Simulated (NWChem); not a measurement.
System: C2H2BFO2; SMILES FB1OC=CO1

Here is an NWChem input.

```
start job
memory heap 200 mb stack 900 mb global 1100 mb
geometry units angstroms noautosym nocenter noautoz
  F      0.000000     0.000000    -2.024233
  B      0.000000     0.000000    -0.711114
  O      0.000000     1.133378     0.062302
  C      0.000000     0.670238     1.353587
  C      0.000000    -0.670238     1.353587
  O      0.000000    -1.133378     0.062302
  H      0.000000     1.395720     2.163259
  H      0.000000    -1.395720     2.163259
end
basis spherical
  * library def2-svpd
end
dft
  xc b3lyp
  iterations 150
end
property
  response 1 0.0773
end
task dft property
```

The geometry was optimised at PBE0/def2-SVP.

Field at 589 nm.

Problem. What results follow from this input? (B3LYP/def2-SVPD.) Quantities: isotropic polarisability (bohr³); anisotropy (bohr³).

Solution. 
| Property | Result |
|---|---|
| isotropic polarisability (bohr³) | 41.0 |
| anisotropy (bohr³) | 17.6 |
